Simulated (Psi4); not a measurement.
Input for Psi4:
```
memory 2 GB

molecule {
0 1
B    -0.04575595   -0.73162329    0.48393788
H    -0.79181253   -1.31972713    1.17090045
O     1.15421676   -1.26812852    0.33265346
H     1.80827142   -0.81042722   -0.20034462
P    -0.55142128    0.96935099   -0.25663122
H    -1.79828790    0.58926577   -0.70753133
H     0.04819388    0.80376846   -1.49447330
}

set {
  basis cc-pvdz
  freeze_core true
}

energy('dlpno-mp2')
print_variables()
```

Problem. Give the total energy at the level Psi4 with DLPNO-MP2/cc-pVDZ.

Solution. -443.0544 Eh

Problem. Predict the number of basis functions from DLPNO-MP2/cc-pVDZ.

Solution. 66

Problem. Give the nuclear repulsion energy at the level DLPNO-MP2/cc-pVDZ.

Solution. 91.6387 Eh

Problem. Predict the MP2 correlation energy from DLPNO-MP2/cc-pVDZ.

Solution. -0.3963 Eh
